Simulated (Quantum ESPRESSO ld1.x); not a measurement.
Species: Am20+. Configuration: [Xe] 4f14 5d7. Calculated with ld1.x of Quantum ESPRESSO 7.5: scalar-relativistic Kohn-Sham, LDA (Slater exchange, VWN5 correlation), spin-polarised, spherical densities, point nucleus; open shells are filled with parallel spins first.

Unscreened Slater integrals over Kohn-Sham orbitals (eV). They are taken over the spin-up orbitals.

F0(5d,5d): 32.521
F2(5d,5d): 17.350
F4(5d,5d): 11.972
F0(5d,5p): 34.113
F2(5d,5p): 18.072
G1(5d,5p): 22.695
G3(5d,5p): 14.448
F0(5d,5s): 35.487
G2(5d,5s): 16.242
F0(5d,4f): 40.704
F2(5d,4f): 11.876
F4(5d,4f): 5.9453
G1(5d,4f): 3.4111
G3(5d,4f): 3.6384
G5(5d,4f): 3.0657
F0(5p,5p): 36.068
F2(5p,5p): 19.491
F0(5p,5s): 37.804
G1(5p,5s): 25.028
F0(5p,4f): 44.214
F2(5p,4f): 14.203
G2(5p,4f): 4.3529
G4(5p,4f): 4.0473
F0(5s,5s): 39.960
F0(5s,4f): 48.033
G3(5s,4f): 5.6011
F0(4f,4f): 74.638
F2(4f,4f): 38.728
F4(4f,4f): 25.065
F6(4f,4f): 18.269

Derived for the open shells (J is the average intra-shell exchange parameter used in DFT+U). 5d: Racah B = F2/49 - 5 F4/441 = 0.2183 eV, C = 35 F4/441 = 0.9502 eV, C/B = 4.35, F4/F2 = 0.690, J = (F2 + F4)/14 = 2.094 eV.

Time and hardware: the calculation behind this took 0.97 s on one thread (processor not recorded).
